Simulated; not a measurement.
Problem. Coulomb parameter of the 4d shell of the molybdenum ion Mo3+ in the model configuration [Kr] 4d1.5 5s1.5, as a second difference U = [E(n + 0.5) + E(n - 0.5) - 2 E(n)] / (0.5)^2 with all orbitals relaxed. "Bare": the charge of the atom changes with n. "Screened": the 5s shell takes up the change at fixed total charge, which measures U(4d,4d) + U(5s,5s) - 2 U(4d,5s). Calculated with a radial shooting solver on a logarithmic mesh with Libxc functionals: scalar-relativistic Kohn-Sham, r2SCAN, spin-unpolarised, spherical densities, finite nucleus; meta-GGA in the generalised Kohn-Sham scheme; Fermi nuclear charge, rms radius 4.4091 fm. Estimate both.

Solution. U(bare) = 13.188 eV, U(screened by 5s) = 1.337 eV, against the Slater integral F0(4d,4d) = 16.021 eV with frozen orbitals.

Run times: 5 timed runs behind this needed 0.1 to 0.11 s of wall time each (median 0.11 s), on one thread (processor not recorded).
